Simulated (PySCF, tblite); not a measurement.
Parent: `[CH2:1]=[C:2]([CH3:3])[P:4]([CH2:5][CH3:6])[CH2:7][PH2:8]` with C1–C2–P4–C5 123°, C2–P4–C5–C6 -69°, C2–P4–C7–P8 58°, P4–C7–P8–H 64° and 157°, C6H14P2.

Structures optimised with GFN2-xTB, isolated species. One conformer each, not checked by frequencies here.

| coordinate of the parent | value |
| --- | --- |
| C1=C2 | 1.328 Å |
| C2–C3 | 1.496 Å |
| C2–P4 | 1.840 Å |
| P4–C5 | 1.867 Å |
| C5–C6 | 1.522 Å |
| P4–C7 | 1.866 Å |
| C7–P8 | 1.861 Å |
| C1–C2–C3 | 122.7° |
| C1–C2–P4 | 116.2° |
| C3–C2–P4 | 121.1° |
| C2–P4–C5 | 100.2° |
| C2–P4–C7 | 99.9° |
| C5–P4–C7 | 97.5° |
| P4–C5–C6 | 111.0° |
| P4–C7–P8 | 107.6° |

Q: How does the shared frame change in `[CH2:1]=[C:2]([CH3:3])[P:4]([CH2:5][PH2:6])[CH2:7][CH2:8][C:9]#[N:10]` with C1–C2–P4–C5 -151°, C2–P4–C5–P6 -179°, P4–C5–P6–H -71° and -164°, C2–P4–C7–C8 -73°, P4–C7–C8–C9 -179°, C7H13NP2? Atoms pair as C1 = C1, C2 = C2, C3 = C3, P4 = P4, C5 = C7, C6 = C8, C7 = C5, P8 = P6 (parent first).

A: 
```csv
parent,relative,value in the relative,change
C1=C2,C1=C2,1.328 Å,0.000
C2–C3,C2–C3,1.497 Å,+0.001
C2–P4,C2–P4,1.843 Å,+0.003
P4–C5,P4–C7,1.866 Å,-0.001
C5–C6,C7–C8,1.530 Å,+0.008
P4–C7,P4–C5,1.861 Å,-0.005
C7–P8,C5–P6,1.865 Å,+0.004
C1–C2–C3,C1–C2–C3,122.6°,-0.1
C1–C2–P4,C1–C2–P4,116.4°,+0.2
C3–C2–P4,C3–C2–P4,121.0°,-0.1
C2–P4–C5,C2–P4–C7,98.9°,-1.3
C2–P4–C7,C2–P4–C5,101.2°,+1.3
C5–P4–C7,C7–P4–C5,96.8°,-0.7
P4–C5–C6,P4–C7–C8,110.2°,-0.8
P4–C7–P8,P4–C5–P6,105.2°,-2.4
```

Of the parent's bonds, C5–C6 changes most (+0.008 Å). Bonds of the relative outside the shared frame: C8–C9 1.439, C9≡N10 1.143 Å. Point group C1 → C1.

Q: How does the shared frame change in `[CH2:1]=[C:2]([CH3:3])[P:4]([CH2:5][PH2:6])[CH2:7][PH2:8]` with C1–C2–P4–C5 134°, C2–P4–C5–P6 -179°, P4–C5–P6–H 156° and -111°, C2–P4–C7–P8 148°, P4–C7–P8–H 173° and 80°, C5H13P3? Atoms pair as C1 = C1, C2 = C2, C3 = C3, P4 = P4, C5 = C7, C7 = C5, P8 = P6 (parent first).

A: 
| parent | relative | value in the relative | change |
| --- | --- | --- | --- |
| C1=C2 | C1=C2 | 1.327 Å | -0.001 |
| C2–C3 | C2–C3 | 1.500 Å | +0.004 |
| C2–P4 | C2–P4 | 1.835 Å | -0.005 |
| P4–C5 | P4–C7 | 1.859 Å | -0.008 |
| P4–C7 | P4–C5 | 1.860 Å | -0.006 |
| C7–P8 | C5–P6 | 1.858 Å | -0.003 |
| C1–C2–C3 | C1–C2–C3 | 122.5° | -0.2 |
| C1–C2–P4 | C1–C2–P4 | 122.5° | +6.3 |
| C3–C2–P4 | C3–C2–P4 | 114.6° | -6.5 |
| C2–P4–C5 | C2–P4–C7 | 100.4° | +0.2 |
| C2–P4–C7 | C2–P4–C5 | 101.0° | +1.1 |
| C5–P4–C7 | C7–P4–C5 | 95.3° | -2.2 |
| P4–C7–P8 | P4–C5–P6 | 100.8° | -6.8 |

Of the parent's bonds, P4–C5 changes most (-0.008 Å). Bonds of the relative outside the shared frame: C7–P8 1.854 Å. Point group C1 → C1.

Q: How does the shared frame change in `[CH2:1]=[CH:2][P:3]([CH2:4][PH2:5])[C:6](=[CH2:7])[CH3:8]` with C1–C2–P3–C4 -141°, C2–P3–C4–P5 173°, P3–C4–P5–H 47° and -45°, C2–P3–C6–C7 122°, C6H12P2? Atoms pair as C1 = C7, C2 = C6, C3 = C8, P4 = P3, C5 = C2, C6 = C1, C7 = C4, P8 = P5 (parent first).

A: 
```
  parent  relative  value in the relative  change
   C1=C2     C7=C6                1.327 Å  -0.001
   C2–C3     C6–C8                1.497 Å  +0.001
   C2–P4     C6–P3                1.840 Å   0.000
   P4–C5     P3–C2                1.820 Å  -0.047
   C5–C6     C2=C1                1.324 Å  -0.198
   P4–C7     P3–C4                1.869 Å  +0.003
   C7–P8     C4–P5                1.858 Å  -0.003
C1–C2–C3  C7–C6–C8                 123.0°    +0.3
C1–C2–P4  C7–C6–P3                 117.0°    +0.8
C3–C2–P4  C8–C6–P3                 120.0°    -1.1
C2–P4–C5  C6–P3–C2                  99.9°    -0.3
C2–P4–C7  C6–P3–C4                 100.5°    +0.6
C5–P4–C7  C2–P3–C4                  96.2°    -1.3
P4–C5–C6  P3–C2–C1                 124.8°   +13.8
P4–C7–P8  P3–C4–P5                 113.0°    +5.4
```

Of the parent's bonds, C5–C6 changes most (-0.198 Å). Point group C1 → C1.

All values are computed, not measured.
